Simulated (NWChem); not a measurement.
```
                     SMILES          formula       geometry optimised at
-  ------------------------  ---------------  --------------------------
A                [SeH]B(O)O          BH3SeO2               PBE0/def2-SVP
B                    N[Si]F  SiNH2F, singlet               PBE0/def2-SVP
C  O[Si@]1([SiH2]CO1)[SiH3]         CH8O2Si3  B3LYP/6-31G* (spherical d)
D       O=C=[N][Ga]([F])[F]          CF2GaNO               PBE0/def2-SVP
```

Rank by dipole moment, lowest first, as NWChem gives it at PBE/6-311G**. Flexible species stand in one conformer each, which need not be the lowest.

D (0.02 D), A (1.46 D), C (1.96 D), B (2.57 D)
